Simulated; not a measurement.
`CB/C(F)=C\O` + NH₃ → `CBN` + `O/C=C\F`  (ligand exchange at a B–C bond)

Gas-phase electronic energies from the program, PBE0-D4/def2-TZVP geometries. CBS: MP2 limit from def2 TZ/QZ plus the TZ coupled-cluster correction, frozen cores. This one scheme is used for every species. Double bonds are as drawn, so ΔE can hold a change between cis and trans. DFT in def2-TZVPP. B3LYP here is the variant with VWN-RPA as its local correlation; programs differ in this. Each species was taken in one conformer, which may not be the lowest.

`CB/C(F)=C\O`:

```xyz
12

C    -0.702    1.187    1.632
B    -0.188    0.004    0.760
C     0.139    0.149   -0.722
F    -0.021    1.366   -1.323
C     0.586   -0.805   -1.559
O     0.812   -2.069   -1.174
H    -0.816    2.133    1.102
H    -1.663    0.919    2.088
H    -0.025    1.338    2.482
H    -0.030   -1.082    1.237
H     0.781   -0.559   -2.601
H     1.126   -2.581   -1.922
```

NH₃:

```xyz
4

N     0.083   -0.202   -0.178
H     0.296    0.722   -0.532
H    -0.915   -0.234   -0.014
H     0.536   -0.286    0.724
```

`CBN`:

Cartesian coordinates in Å:
```
C -0.200 -0.587 -1.000
B 0.433 -0.148 0.366
N -0.062 0.929 1.096
H -0.535 -1.629 -0.946
H 0.553 -0.562 -1.795
H -1.049 0.024 -1.319
H 1.375 -0.734 0.830
H 0.330 1.226 1.973
H -0.846 1.483 0.795
```

`O/C=C\F`:

Z-matrix (Å, degrees):
```
C
C 1 1.324
O 1 1.348 2 125.6
H 1 1.081 2 120.5 3 -180.0
F 2 1.351 1 119.8 3 0.0
H 2 1.079 1 125.7 3 180.0
H 3 0.964 1 108.7 2 0.0
```

Problem. Is it downhill or uphill in electronic energy at CCSD(T)/CBS, and by how much? (Best estimate.)

Solution. The program gave: Downhill: ΔE = -27.0 kcal/mol.

Problem. What do these levels give: PBE0, B3LYP, HF/def2-TZVPP, CCSD/def2-TZVPP, MP2/def2-QZVPP, SCS-MP2/def2-QZVPP? (Best estimate.)

Solution. The calculation gave: PBE0 -26.6, B3LYP -27.1, HF/def2-TZVPP -28.5, CCSD/def2-TZVPP -27.7, MP2/def2-QZVPP -27.1, SCS-MP2/def2-QZVPP -27.5 kcal/mol.

Largest T1 diagnostic among the species: 0.013.

From PBE to PBE0 (25 % exact exchange), in def2-TZVPP and without D4, ΔE moves by −0.9 kcal/mol. The D4 term adds +0.9 kcal/mol with B3LYP and +0.6 kcal/mol with PBE0; it sums over pairs of atoms, weighted by their polarisabilities, and B3LYP, whose exchange is more repulsive, gets the larger term.

Wall-clock times of runs on species here (4 to 12 atoms): PBE0-D4/def2-TZVPP single point (4 runs), 0.46 to 2.3 s each on 2 to 4 threads; CCSD(T)/def2-QZVPP single point, 10 s on 2 threads; MP2/def2-QZVPP single point (3 runs), 12 to 22 s each on 2 to 4 threads; PBE0-D4/def2-TZVP relaxation (4 runs), 2.4 to 52 s each on 2 to 4 threads; CCSD(T)/def2-TZVPP single point (4 runs), 1.6 s to 3.2 min each on 2 to 4 threads; PBE0-D4/def2-TZVP vibrational analysis (3 runs), 7.5 to 65 s each on 2 threads. They ran on various AMD EPYC and Arm Neoverse processors (where recorded). Some hosts were shared with other jobs. The program was a development build.
